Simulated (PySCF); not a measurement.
The group X on allenyl-X is varied. All species are isolated molecules in the gas phase. One relaxed conformer stands for each flexible species; it need not be the lowest. Strings in code marks are SMILES.

Method: PBE-D3(BJ)/def2-TZVP // PBE0-D3(BJ)/def2-TZVP (PySCF 2.14.0). All candidates: neutral, multiplicity 1. Delta-SCF ions had no search for a lower state. Excitations are Tamm–Dancoff values on a coarser integration grid. The basis has no diffuse functions, so Rydberg states are missing or too high.

The HOMO is -5.29 eV and the S1 excitation (TDA) is 4.25 eV. The vertical ionisation energy (Delta-SCF) is 8.49 eV.

Q: Say which member has these values.
A) `C=C=CC#N`
B) `C=C=COC`
C) `C=C=CI`
D) `C=C=CBr`

A: B, `C=C=COC`. The others give `C=C=CBr`: -6.11 eV, 4.28 eV, 9.17 eV; `C=C=CI`: -5.89 eV, 3.78 eV, 8.78 eV; `C=C=CC#N`: -7.08 eV, 5.31 eV, 10.21 eV
